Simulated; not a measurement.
zinc atom (Zn), singlet.

The program was given this input:
Input:
```yaml
crystal:
  periodic: [false, false, false]
  atoms:
    - {symbol: Zn, position_ang: [0.00000000, 0.00000000, 0.00000000]}
basis:
  gaussian:
    orbitals: aug-cc-pVDZ
hamiltonian:
  xc: r2scan
```

**Question.** What does this run give for the number of basis functions, total energy?

**Answer.** 
```json
{
  "number_of_basis_functions": "59",
  "total_energy": "-1779.4128 Eh"
}
```
